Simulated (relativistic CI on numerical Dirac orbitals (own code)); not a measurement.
Method of calculation: Dirac-Coulomb-Breit CI, separate exchange-only KLI orbitals for each configuration, model QED (radiative potential, 1s self-energy scaled to tabulated hydrogen-like ionisation energies), unscaled Slater integrals (own radial code, finite nucleus).

The strongest absorption lines from the ground level of an ion, among the configurations computed and to levels below about 3300 eV (vacuum wavelength in Å, gf): 5.0088 (0.13), 7.0245 (0.92), 12.146 (2), 27.377 (1.6), 43.961 (0.044).

(1) Which ion is it?
A. Bh⁷¹⁺
B. Bh⁷³⁺
C. Md⁶⁵⁺
D. Nh⁷⁷⁺

## Answers

(1) A. Bh⁷¹⁺ has 36 electrons and the ground level 4s²4p⁶ ¹S0; the strongest line goes to 4s²4p⁵4d ³D°1. The pattern of lines fixes the number of electrons, and along that sequence the line energies rise steadily with the charge (about as its square where n changes within one kind of shell, about linearly where n is kept but much faster in heavy ions where fine structure, which grows about as Z⁴, sets the gap, and irregularly where shells cross), which fixes Z. Configurations outside the model, such as inner-shell arrays, can give stronger lines. At this charge energies of transitions that change n are usually good to better than 1 %, and those within a shell (Δn = 0) to a few per cent.

LS names give the leading component of a level, which can be under half, so a name can repeat, a term be missing and a line seem to break the LS rules.

Cost: the run behind this needed 2.1 s of wall time on one thread of Arm Neoverse N1. The host was shared, so the time is rough.
